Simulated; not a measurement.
Reaction (formal exchange of groups at the Si–N bond): `[SiH3]/N=[C]1/[CH2][GeH2]1` + `N=C1OCO1` → `N=C1OC([SiH3])O1` + `N=[C]1[CH2][GeH2]1`

Computed with an electronic-structure code on PBE0-D4/def2-TZVP structures; ΔE is electronic, products minus reactants. CCSD(T)/CBS adds triple-zeta CCSD(T) − MP2 to the extrapolated MP2 energy (def2 sets, frozen cores). DFT in def2-TZVPP. B3LYP here is the variant with VWN-RPA as its local correlation; programs differ in this. For Ge outer-core shells are correlated without core-valence functions, which leaves a few kJ/mol of doubt a bond. Scalar relativity is left out up to krypton. One conformer a species, not always the lowest.

```
         level  ΔE (eV)
        PBE-D4     0.72
     r2SCAN-D4     0.79
        B2PLYP     0.80
        r2SCAN     0.79
         B3LYP     0.77
MP2/def2-QZVPP     0.84
  HF/CBS(def2)     0.86
 MP2/CBS(def2)     0.84
```

What does CCSD(T)/CBS give? (Best estimate.)

Computed: +0.76 eV. The listed levels differ from it by -0.04, 0.03, 0.04, 0.03, 0.01, 0.08, 0.10, 0.08 eV.

Largest T1 diagnostic among the species: 0.015.

CCSD(T)/CBS has its own doubt, a few kJ/mol and more with outer-core shells, so smaller differences from it don't rank the levels.

Wall times of runs on species here (8 to 12 atoms): PBE-D4/def2-TZVPP single point (4 runs), 1.4 to 3 s each; CCSD(T)/def2-TZVPP single point (4 runs), 45 s to 4.6 min each. They ran on 2 to 4 threads of various AMD EPYC, Arm Neoverse and Intel Xeon processors. The hosts were shared, and the program was a development build.
